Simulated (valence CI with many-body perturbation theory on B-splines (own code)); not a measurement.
Results of a calculation; reference values are marked as such.
A CI+MBPT run for Bk24+

Level of theory: configuration interaction combined with many-body perturbation theory (CI+MBPT): five valence electrons over a frozen Dirac-Fock core [Xe] 4f14, a basis of 6 s, 6 p, 5 d, 5 f, 1 g functions for each j, with the one-electron correlation potential Σ1 (screened to all orders), the two-electron term Σ2, the three-electron term Σ3, Breit, model QED; selected single and double excitations, second order for the rest, scaled by the run's own slope (own B-spline code, finite nucleus).

Command, and the settings that its task file holds:

```sh
python run_cv.py task.json out
```

```
atom Bk  Z=97  mass_number=247  rms_radius_fm=5.8153
core [Xe] 4f14
valence 5d5
avg = 1
basis = S
breit = 1
cap = 10000
capref = 1200
cscale = 1
de = 0.0
dress = 0
ecut = 46.72
eps = 2e-08
extrap = 1
h = 0.27
hh = 1
l2 = 3
lcore = 6
maxit = 60
n2 = 5
natural = 1
nlev = 20
nno = [3, 3, 3, 3, 1]
nroot = 26
nsp = [3, 3, 2, 2, 0]
pt2 = 1
qed = 1
rpa = 1
s1 = 1
s2 = 1
s3 = 1
screen = 1
tol = 2e-05
whole = 1
```

It took 2.2 min on 1 thread of Arm Neoverse N1, on a shared host.

Log. The first blocks belong to the next ion, which gives the ionisation energy. Fields: 2J, parity (1 odd), roots, reference size, generating configurations, candidates as configurations/state functions, variational space P, stored matrix elements, Davidson steps; e2 is the range of second-order energies in hartree. The first line gives the box (bohr), its intervals, the orbitals and the steps of their self-consistent field. Window is the range of levels sought, series limit the energy at which the first omitted orbital would enter, core excitation an estimate of the first excitation out of the core, left out the lowest levels not solved, and shifts from estimates the range by which levels moved from their first estimate, all in cm⁻¹.

```
rmax 7.5 intervals 60 orbitals 40 references ['5d5', '5d4 6s', '5d4 5f', '5d4 6p'] scf 5 t 2.4
2J=0 par=0 roots 2 ref 7 generators 4 cand 1152/2061 P 586/998 nnz 0 it 0
2J=0 par=0 roots 2 ref 7 generators 12 cand 4993/11449 P 1126/2164 nnz 0 it 5
   second order: generators 20 cand 7565/17895 e2 -0.00002 -0.00001
reference levels 446, estimated 32, window 261104 1/cm; series limit 2254559, core excitation 900232
2J=5 par=0 roots 7 ref 24 generators 11 cand 5708/162526 P 298/3500 nnz 2.9e+06 it 5
2J=5 par=0 roots 7 ref 24 generators 18 cand 8429/242471 P 783/9988 nnz 2e+07 it 8
   second order: generators 34 cand 13012/431180 e2 -0.00103 -0.00037
2J=7 par=0 roots 5 ref 20 generators 7 cand 5694/176690 P 241/3497 nnz 3.2e+06 it 4
2J=7 par=0 roots 5 ref 20 generators 14 cand 7667/240838 P 660/9999 nnz 2.3e+07 it 7
   second order: generators 24 cand 12825/475319 e2 -0.00078 -0.00049
2J=3 par=0 roots 5 ref 19 generators 9 cand 5689/124671 P 329/3477 nnz 2.8e+06 it 4
2J=3 par=0 roots 5 ref 19 generators 12 cand 7618/165662 P 920/9997 nnz 2e+07 it 7
   second order: generators 29 cand 12620/322413 e2 -0.00044 -0.00030
2J=11 par=0 roots 3 ref 7 generators 8 cand 5464/145015 P 337/3503 nnz 3.1e+06 it 4
2J=11 par=0 roots 3 ref 7 generators 13 cand 6411/177665 P 886/9999 nnz 2.1e+07 it 5
   second order: generators 26 cand 11568/415353 e2 -0.00025 -0.00022
2J=9 par=0 roots 4 ref 14 generators 7 cand 5611/168995 P 285/3507 nnz 3.1e+06 it 5
2J=9 par=0 roots 4 ref 14 generators 13 cand 7565/234167 P 746/10000 nnz 2.2e+07 it 8
   second order: generators 24 cand 11834/460318 e2 -0.00052 -0.00040
2J=1 par=0 roots 3 ref 13 generators 7 cand 5464/66809 P 533/3508 nnz 2.7e+06 it 4
2J=1 par=0 roots 3 ref 13 generators 13 cand 7310/88075 P 1468/9999 nnz 1.4e+07 it 5
   second order: generators 24 cand 11968/169720 e2 -0.00010 -0.00007
2J=13 par=0 roots 1 ref 3 generators 2 cand 3006/78525 P 372/3488 nnz 3.5e+06 it 4
2J=13 par=0 roots 1 ref 3 generators 6 cand 5811/139148 P 870/7965 nnz 1.3e+07 it 5
   second order: generators 12 cand 7832/237483 e2 -0.00010 -0.00010
left out: unestimated 380837, estimated 343656, shifts from estimates -77 to 34
operators 9.7
```

The Davidson iterations converged. The settings are bad on purpose, so the numbers may not be properties of the ion.

No measured spectrum was set against this ion. As an estimate, terms of the open shell hold to 2 to 4 % of their energy, and close levels can change places. Only levels of the ground parity were solved; by the run's estimate the other parity begins above the list, which can be wrong where configurations are misplaced.

```
Valence energy                            : -134.4804 hartree
Ionisation energy                         : 652.87 eV (NIST: 652 ± 4 eV (theoretical))
Reference configurations for the orbitals : 5d5, 5d4 6s, 5d4 5f, 5d4 6p
Radial orbitals                           : 40
Box radius                                : 7.538 bohr
Largest variational space                 : 10000
Lowest levels                             : (5d3/2^4 5d5/2) J=5/2 0.0, (5d3/2^3 5d5/2^2) J=5/2 [a] 92775, (5d3/2^3 5d5/2^2) J=7/2 [a] 116290, (5d3/2^3 5d5/2^2) J=3/2 [a] 119000, (5d3/2^3 5d5/2^2) J=11/2 122090, (5d3/2^3 5d5/2^2) J=9/2 129730, (5d3/2^3 5d5/2^2) J=5/2 [b] 135400, (5d3/2^3 5d5/2^2) J=1/2 140900, (5d3/2^3 5d5/2^2) J=7/2 [b] 144450, (5d3/2^3 5d5/2^2) J=3/2 [b] 175030, (5d3/2^2 5d5/2^3) J=5/2 [a] 208240, (5d3/2^2 5d5/2^3) J=7/2 [a] 224410, (5d3/2^2 5d5/2^3) J=11/2 228400, (5d3/2^2 5d5/2^3) J=9/2 [a] 230940 cm⁻¹
```

Levels are named by their leading jj configuration (3d3/2^4 stands for four electrons in 3d with j = 3/2), which in mixed levels can hold well under half, so a name can repeat and another be missing. Letters in brackets count levels of one name in rising energy.
